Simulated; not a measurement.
C₄H₁₃N₂Si, charge -1, singlet, at a GFN2-xTB geometry (a state made from the parent by changing its charge) (a gas-phase anion, which may not be bound at this level). Base run: MP2/STO-3G.

The program was given this input:
Input:
```yaml
crystal:
  periodic: [false, false, false]
  atoms:
    - {symbol: C, position_ang: [-1.42356733, -0.50317195, -1.29333983]}
    - {symbol: C, position_ang: [-1.12009437, 0.24583731, 0.00573054]}
    - {symbol: C, position_ang: [-2.00597046, 1.51071663, 0.06140019]}
    - {symbol: C, position_ang: [-1.49765763, -0.65911200, 1.20153993]}
    - {symbol: N, position_ang: [0.25715410, 0.63380709, 0.02608513]}
    - {symbol: Si, position_ang: [1.62594158, -0.47994618, -0.27390115]}
    - {symbol: N, position_ang: [2.98803168, -0.22722780, 0.61603874]}
    - {symbol: H, position_ang: [-1.11288866, 0.10092950, -2.14187383]}
    - {symbol: H, position_ang: [-0.86667504, -1.43359474, -1.31608507]}
    - {symbol: H, position_ang: [-2.49031493, -0.71959030, -1.37558209]}
    - {symbol: H, position_ang: [-3.06485734, 1.25247131, 0.01521644]}
    - {symbol: H, position_ang: [-1.82223855, 2.05877230, 0.98532186]}
    - {symbol: H, position_ang: [-1.76479578, 2.16401320, -0.77502223]}
    - {symbol: H, position_ang: [-0.85044690, -1.53171978, 1.19730539]}
    - {symbol: H, position_ang: [-2.53952171, -0.97984225, 1.14812309]}
    - {symbol: H, position_ang: [-1.34115021, -0.12512472, 2.13871469]}
    - {symbol: H, position_ang: [0.44313845, 1.17268128, 0.86237928]}
    - {symbol: H, position_ang: [1.16617913, -1.87455213, 0.05335027]}
    - {symbol: H, position_ang: [1.59337074, -0.44360310, -1.78593726]}
    - {symbol: H, position_ang: [3.45445700, 0.66673101, 0.48185317]}
basis:
  gaussian:
    orbitals: STO-3G
total_charge: -1
magnetization: {spin_polarized: false}
correlation: {method: mp2}
```

Each row names what was changed in the base input (with any setting that the change needs).

| change | basis functions | E (Eh) | MP2 correlation (Eh) | core-seconds (rough) |
|---|---|---|---|---|
| base | 52 | -550.41091 | -0.33110 | 1 |
| basis = 6-31G | 93 | -557.31778 | -0.65787 | 3 |
| basis = 3-21G | 93 | -554.46822 | -0.64635 | 2 |
| basis = 6-31G* | 135 | -557.79132 | -0.95354 | 5 |
| basis = 6-31+G* | 163 | -557.83329 | -0.97436 | 8 |
| basis = cc-pVDZ | 167 | -557.91256 | -1.04197 | 7 |
| basis = pc-1 | 167 | -557.83178 | -1.03822 | 8 |
| basis = pcseg-1 | 167 | -557.81423 | -1.03760 | 7 |
| basis = 6-31G** | 174 | -557.90409 | -1.04115 | 7 |
| basis = def2-SVPD | 248 | -557.70747 | -1.10155 | 20 |
| basis = 6-311+G(2d,p) | 275 | -558.13313 | -1.16421 | 20 |
| basis = aug-pcseg-1 | 282 | -557.89984 | -1.09400 | 30 |
| basis = def2-TZVP | 301 | -558.23586 | -1.24473 | 20 |

Totals compare only among sets that treat the same electrons; sets with core potentials leave the core out.

A gas-phase anion may not be bound at this level; its values then depend on the basis.
